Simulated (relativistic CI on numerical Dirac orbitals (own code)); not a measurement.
# Energy levels of Th I

Method of calculation: Dirac-Coulomb-Breit CI, orbitals from a KLI potential per configuration, model QED (radiative potential, 1s self-energy scaled to tabulated hydrogen-like ionisation energies), valence Slater integrals scaled by 0.85, configuration energies shifted to the measured levels that pair with them (semi-empirical) (own radial code, finite nucleus).

Configurations in the expansion (outside the closed core [Rn]): 6d2.7s2, 6d3.7s, 6d.7s2.5f, 6d.7s2.7p, 6d2.7s.7p, 6d.7s.5f.7p, 6d4, 7s2.5f.7p, 7s2.7p2, 7s2.5f2, 6d2.7p2, 6d2.7s.5f, 6d3.7p, 6d2.7s.7d, 6d.7s2.6f, 6d3.5f, 6d.7s2.8p, 6d.7s.7p2, 6d2.5f2, 6d.7s2.8s, 6d2.5f.7p, 7s2.5f.7d, 6d.7s2.9s, 7s2.6f.7p, 6d.7s.5f.6f, 7s2.8s2, 6d2.7s.8s, 6d3.8s, 6d.7s.7p.8s, 6d2.5f.8s. Levels of other configurations are missing.

The lowest level is 6d2.7s2 3F_2, with 72 % of that term; Hund's rules for 6d2.7s2 give 3F with J = 2, in agreement.

```
No.  Configuration  Term  J  E (eV)   %  Next component (%)       jj configuration (%)
  1        6d2.7s2    3F  2  0.0000  72               10 1D               6d3/2^2 (79)
  2        6d2.7s2    3P  0  0.2635  62        21 6d3.7s 3P               6d3/2^2 (52)
  3        6d2.7s2    3F  3  0.2776  84         4 6d3.7s 3F           6d3/2 6d5/2 (84)
  4        6d2.7s2    3P  1  0.3749  64        23 6d3.7s 3P           6d3/2 6d5/2 (64)
  5        6d2.7s2    3P  2  0.3840  42               17 1D           6d3/2 6d5/2 (65)
  6        6d2.7s2    3F  4  0.5104  76                6 1G               6d5/2^2 (45)
  7         6d3.7s    5F  1  0.7142  89                4 3D            6d3/2^3 7s (46)
  8        6d2.7s2    1D  2  0.7528  46               18 3P               6d5/2^2 (66)
  9         6d3.7s    5F  2  0.7772  90      3 6d2.5f.7p 5F      6d3/2^2 6d5/2 7s (56)
 10         6d3.7s    5F  3  0.8666  91      3 6d2.5f.7p 5F      6d3/2^2 6d5/2 7s (64)
 11         6d3.7s    5F  4  0.9631  44       33 6d2.7s2 1G      6d3/2^2 6d5/2 7s (27)
 12         6d3.7s    5F  4  0.9850  47       32 6d2.7s2 1G      6d3/2 6d5/2^2 7s (45)
 13      6d.7s2.5f   3H°  4  1.0121  67              18 1G°           6d3/2 5f5/2 (85)
 14         6d3.7s    5F  5  1.0872  88                5 3G      6d3/2 6d5/2^2 7s (48)
 15      6d.7s2.5f   3F°  2  1.1089  65              10 1D°           6d3/2 5f5/2 (64)
 16      6d.7s2.5f   1G°  4  1.2917  54              17 3H°           6d5/2 5f5/2 (57)
 17     6d.7s2.7p‡   3F°  2  1.3232  26    25 6d2.7s.7p 3F°      6d3/2^2 7s 7p1/2 (45)
 18      6d.7s2.5f   3H°  5  1.3384  83    12 6d2.7s.5f 3H°           6d5/2 5f5/2 (50)
 19      6d.7s2.5f   3F°  3  1.3529  71     6 6d2.7s.7p 3F°           6d5/2 5f5/2 (41)
 20      6d.7s2.5f   3G°  3  1.4671  42               9 3F°           6d3/2 5f5/2 (41)
 21         6d3.7s    5P  1  1.4772  90      4 6d2.5f.7p 5P      6d3/2^2 6d5/2 7s (55)
 22     6d.7s2.7p‡   3D°  1  1.4847  22    21 6d.7s2.5f 3D°           6d3/2 5f5/2 (34)
 23         6d3.7s    5P  2  1.5085  85      3 6d2.5f.7p 5P      6d3/2^2 6d5/2 7s (38)
 24         6d3.7s    5P  3  1.6035  89      4 6d2.5f.7p 5P      6d3/2 6d5/2^2 7s (58)
 25      6d.7s2.5f   1D°  2  1.6045  37              12 3P°           6d5/2 5f5/2 (41)
 26      6d.7s2.5f   3D°  2  1.6488  18    13 6d.7s2.7p 3P°           6d5/2 7p1/2 (32)
 27      6d.7s2.5f   3F°  4  1.6500  50              17 3G°           6d5/2 5f7/2 (41)
 28      6d.7s2.5f   3H°  6  1.6879  82    13 6d2.7s.5f 3H°           6d5/2 5f7/2 (82)
 29         6d3.7s    3G  3  1.6925  76                6 3F      6d3/2^2 6d5/2 7s (59)
 30      6d.7s2.5f   3G°  3  1.6980  20    14 6d.7s2.7p 3F°           6d5/2 7p1/2 (22)
 31         6d3.7s    3G  4  1.7157  64               16 3H      6d3/2^2 6d5/2 7s (57)
 32      6d.7s2.5f   3P°  0  1.7449  56    17 6d2.7s.5f 3P°           6d5/2 5f5/2 (56)
 33      6d.7s2.5f   3G°  4  1.7486  38              17 3F°           6d5/2 5f7/2 (37)
 34      6d.7s2.5f   3P°  1  1.7551  35              15 3D°           6d5/2 5f5/2 (50)
 35     6d2.7s.7p‡   5G°  2  1.7596  47              13 5F°      6d3/2^2 7s 7p1/2 (33)
 36         6d3.7s    3G  5  1.7944  54               25 3H      6d3/2^2 6d5/2 7s (55)
 37         6d3.7s    3F  2  1.8071  52               17 3D      6d3/2^2 6d5/2 7s (29)
 38        6d2.7s2    1S  0  1.8101  59        16 6d3.7s 3P               6d5/2^2 (33)
 39         6d3.7s    3D  1  1.8469  61                7 3P            6d3/2^3 7s (29)
 40     6d2.7s.7p‡   5G°  3  1.8705  52               8 5F°  6d3/2 6d5/2 7s 7p1/2 (39)
 41      6d.7s2.5f   3G°  5  1.9187  54    18 6d2.7s.7p 3G°           6d5/2 5f7/2 (38)
 42     6d2.7s.7p‡   5F°  1  1.9337  50    18 6d2.7s.5f 5F°      6d3/2^2 7s 7p1/2 (33)
 43         6d3.7s    3H  4  1.9868  63               14 3G      6d3/2 6d5/2^2 7s (40)
 44         6d3.7s    3D  2  1.9954  52               21 3F      6d3/2 6d5/2^2 7s (49)
 45         6d3.7s    3F  3  1.9960  37               35 3D      6d3/2 6d5/2^2 7s (52)
```

Energies count from the lowest computed level; ° marks odd parity. Filled j subshells are mostly left out of the jj labels. The list stops below the first level whose count of f electrons has no measured partner. ‡ marks configurations that were not tied to measured data.

The mean weight of the leading LS term, summed over parents, in these 45 levels is 59 %, and that of the leading jj configuration (from the same eigenvectors) 49 %.

Configurations whose levels could be paired with our table of measured levels were shifted onto them, all but the ground configuration, by the median error of their levels; single terms can still be off by 1,000 to 2,000 cm⁻¹ or more, and rates follow the energies as ν³ (E1, M1) or ν⁵ (E2). The others borrow a shift and can be off by several thousand cm⁻¹ or more. The fine structure of a lone outer electron comes out too small, for d and f at times inverted, and misplaced configurations move strength between like terms. 16 of the 38 excited levels that our extract of the measured tables holds in this range could be paired (the sources list more); they are missed by 501 cm⁻¹ on average and 1036 at most, after the shifts were fitted to these levels, and levels without a partner can miss by more. Some levels of the ground configuration have no partner and can miss by 10 % or more.

LS names give the leading component of a level, which can be under half, so a name can repeat, a term be missing and a line seem to break the LS rules.

Time and hardware: the calculation behind this took 9.9 s on one thread (processor not recorded).
